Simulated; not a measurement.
Reactions of GaH3SZn, SMILES `[ZnH][S][GaH2]`.

Program: an electronic-structure code. Geometries: PBE0-D4/def2-TZVP. ΔE: electronic, gas phase. CBS: MP2 limit from def2 TZ/QZ plus the TZ coupled-cluster correction, frozen cores. This one scheme is used for every species. Functionals use def2-TZVPP. For Ga outer-core shells are correlated without core-valence functions, which leaves a few kJ/mol of doubt a bond. Scalar relativity is left out up to krypton. One conformer a species, not always the lowest.

```tsv
reaction	CCSD(T)/CBS(def2) (eV)
`[ZnH][S][GaH2]` + H₂ → `[ZnH2]` + `[SH][GaH2]`	1.01
`[ZnH][S][GaH2]` + `OCF` → `FC[O][ZnH]` + `[SH][GaH2]`	0.47
`[ZnH][S][GaH2]` + NH₃ → `[NH2][ZnH]` + `[SH][GaH2]`	0.96
`[ZnH][S][GaH2]` + CH₃SH → `C[S][ZnH]` + `[SH][GaH2]`	?
```

Question: Fill in the missing values. (Estimate.)

Answer: the program gave: `[ZnH][S][GaH2]` + CH₃SH → `C[S][ZnH]` + `[SH][GaH2]`: +0.26 eV.

Largest T1 diagnostic: 0.016, for `[ZnH2]`.

Wall times of runs on species here: PBE0-D4/def2-TZVP vibrational analysis (9 runs), 0.15 to 43 s each. They ran on 2 to 4 threads of various AMD EPYC, Arm Neoverse and Intel Xeon processors (where recorded). Some shared hosts; development build.
